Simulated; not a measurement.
Computed with an electronic-structure code on PBE0-D4/def2-TZVP structures; ΔE is electronic, products minus reactants. CCSD(T)/CBS adds triple-zeta CCSD(T) − MP2 to the extrapolated MP2 energy (def2 sets, frozen cores). Functionals use def2-TZVPP. B3LYP here is the variant with VWN-RPA as its local correlation; programs differ in this. For Br outer-core shells are correlated without core-valence functions, which leaves a few kJ/mol of doubt a bond. Scalar relativity is left out up to krypton. One conformer a species, not always the lowest. Close contacts that the SMILES don't draw, and that count in the energies: Br···B 2.32 Å in `BCBr`.

Reaction (redistribution): `FC([SiH3])[SiH2]Cl` + `BCBr` → `BC[SiH2]Cl` + `FC([SiH3])Br`

Question: Is it downhill or uphill in electronic energy at CCSD(T)/CBS, and by how much? (An estimate is asked.)

Answer: The calculation gave: Downhill: ΔE = -0.23 eV.

Question: What do these levels give: PBE-D4, PBE0-D4, B3LYP-D4, ωB97M-V, r2SCAN, MP2/def2-TZVPP, CCSD/def2-TZVPP, CCSD(T)/def2-TZVPP, SCS-MP2/def2-QZVPP, HF/CBS(def2), MP2/CBS(def2), CCSD/CBS(def2)? (Best estimate.)

Answer: The calculation gave: PBE-D4 -0.18, PBE0-D4 -0.21, B3LYP-D4 -0.24, ωB97M-V -0.24, r2SCAN -0.24, MP2/def2-TZVPP -0.24, CCSD/def2-TZVPP -0.24, CCSD(T)/def2-TZVPP -0.22, SCS-MP2/def2-QZVPP -0.26, HF/CBS(def2) -0.37, MP2/CBS(def2) -0.25, CCSD/CBS(def2) -0.25 eV.

Largest T1 diagnostic among the species: 0.011.

In def2-TZVPP, CCSD(T) changes the Hartree–Fock value by +0.15 eV (the triples alone add +0.02 eV) and MP2 changes it by +0.13 eV.

Wall-clock times of runs on species here (7 to 11 atoms): PBE-D4/def2-TZVPP single point (4 runs), 0.95 to 3.8 s each on 2 to 4 threads; B97M-V/def2-TZVPP single point (2 runs), 3 to 16 s each on 2 threads; MP2/def2-QZVPP single point (4 runs), 6.5 to 29 s each on 2 to 4 threads; CCSD(T)/def2-TZVPP single point (4 runs), 14 s to 4.1 min each on 2 to 4 threads. They ran on AMD EPYC 9R45 or Arm Neoverse V1. The hosts were shared with other jobs. The program was a development build.
